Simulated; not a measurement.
Task: Calculated with a radial shooting solver on a logarithmic mesh with Libxc functionals: scalar-relativistic Kohn-Sham, PBE, spin-polarised, spherical densities, finite nucleus; open shells are filled with parallel spins first (spin-orbit coupling, left out, can overturn this in heavy ions); Fermi nuclear charge, rms radius of each element as measured or else 0.836 A^(1/3) + 0.57 fm. Each species is in its NIST ground configuration. Rank F, At, I, Br, Cl by Delta-SCF ionisation energy (eV), largest first.

Result: F 17.834, Cl 13.047, Br 11.850, I 10.553, At 9.950.

Time and hardware: 10 timed runs behind this took 0.11 to 0.41 s of wall time each (median 0.22 s), on one thread (processor not recorded).
